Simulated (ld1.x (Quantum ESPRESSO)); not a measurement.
LDA (PZ) PAW dataset for Si, scalar-relativistic all-electron reference.

Input for ld1.x (Quantum ESPRESSO) 7.5:

```
&input
   title='Si', zed=14., rel=1, dft='PZ', iswitch=3,
   config='[Ne] 3s2 3p1.5',
   nld=2, rlderiv=2.50, eminld=-3.0, emaxld=5.0, deld=0.02
 /
 &inputp
   pseudotype=3, lpaw=.true., tm=.true., lloc=-1, rcloc=0.70,
   nlcc=.true., new_core_ps=.true.,
   which_augfun='PSQ', rmatch_augfun_nc=.true.,
   file_pseudopw='Si.UPF', file_wfcaegen='ae.wfc', file_wfcncgen='nc.wfc', file_beta='beta', file_chi='chi', file_wfcusgen='us.wfc'
 /
4
3S  1  0   2.00   0.00  0.70  0.75  0.0
3S  1  0   0.00  -0.75  0.70  0.75  0.0
3P  2  1   1.50   0.00  1.95  2.30  0.0
3P  2  1   0.00   1.10  1.95  2.30  0.0
 &test
   configts(1)='3s2 3p1.5'
 /
```

Command:

```bash
ld1.x < Si.in > Si.out
```

Output (shortened: banner, matrices, multipoles, cross overlaps and the repeated all-electron block are left out):

```
[... start of the log left out ...]
      Wfc-us  3S rcutus= 0.749  Estimated cut-off energy=   151.68 Ry
      Wfc-us  3S rcutus= 0.749  Estimated cut-off energy=   154.01 Ry
      Wfc-us  3P rcutus= 2.307  Estimated cut-off energy=    14.29 Ry
      Wfc-us  3P rcutus= 2.307  Estimated cut-off energy=    20.91 Ry

     Required augmentation: PSQ   radius:    2.300000

     Q pseudized with Bessel functions
     Expected ecutrho=     637.1998 due to l1=  0   l2=  0

     Estimated PAW energy =  -43.993076 Ryd

     ------------------- End of pseudopotential generation -------------------

     Computing logarithmic derivative in   2.50230

       Warning: n=1, l=0 expected 0 nodes, found 1
       Setting wfc to zero for this iteration
       (This warning will only be printed once per wavefunction)

       Zero norm: self consistency problem; state:  1 (l=  0, j=0.0)
       Zero norm: self consistency problem; state:  1 (l=  0, j=0.0)
       Zero norm: self consistency problem; state:  1 (l=  0, j=0.0)

       Warning: n=2, l=1 expected 0 nodes, found 1
       Setting wfc to zero for this iteration
       (This warning will only be printed once per wavefunction)

 %%%%%%%%%%%%%%%%%%%%%%%%%%%%%%%%%%%%%%%%%%%%%%%%%%%%%%%%%%%%%%%%%%%%%%%%%%%%%%
     Error in routine new_paw_hamiltonian (1):
     negative rho
 %%%%%%%%%%%%%%%%%%%%%%%%%%%%%%%%%%%%%%%%%%%%%%%%%%%%%%%%%%%%%%%%%%%%%%%%%%%%%%

     stopping ...
```

The run stopped because the pseudo-density turned negative during the self-consistent test, most likely because a state had been found with a wrong node count and its wave set to zero before.

The run took about 0.32 s on one core of a shared server CPU.
